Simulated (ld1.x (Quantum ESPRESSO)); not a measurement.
# Building the RRKJ potential for oxygen (PBE, non-relativistic).

| Quantity | Value |
| --- | --- |
| Element | O (Z = 8) |
| Generator | ld1.x (Quantum ESPRESSO) 7.5 |
| Type | norm-conserving RRKJ (Kleinman–Bylander form) |
| Functional | PBE |
| Relativity | non-relativistic |
| Frozen core | none |
| Valence charge | 8 |
| Reference configuration | 1s2 2s1.5 2p4.5 |
| Partial waves | 1s (bound): rc 0.30 bohr; 2p (bound): rc 1.65 bohr; 3d channel at -0.15 Ry: rc 1.70 bohr |
| Local potential | all-electron potential smoothed inside 0.60 bohr (lloc = -1) |
| Core correction | none |
| rho0 | 0.001 |

Occupied shells without a wave of their own: 2s. They enter only through the test configuration that unscreens the potential.

All-electron outer shells of the reference configuration (PBE, non-relativistic, ld1.x):

```tsv
shell	level (eV)	outermost node (bohr)	outermost maximum (bohr)
1s	-514.62	–	0.13
2s	-24.15	0.28	0.87
2p	-9.25	–	0.82
```

(1) Does the generator finish with these settings?

## Answers

(1) No. ld1.x (Quantum ESPRESSO) 7.5 stopped with "run_pseudo: Errors in PS-KS equation": the pseudo-atom solver did not find the valence states with the expected number of nodes, which is the usual sign of a ghost state. Before that it printed "Warning: n=1, l=0 expected 0 nodes, found 1".

The calculation behind this lasted 0.3 s of wall time on one thread (processor not recorded).
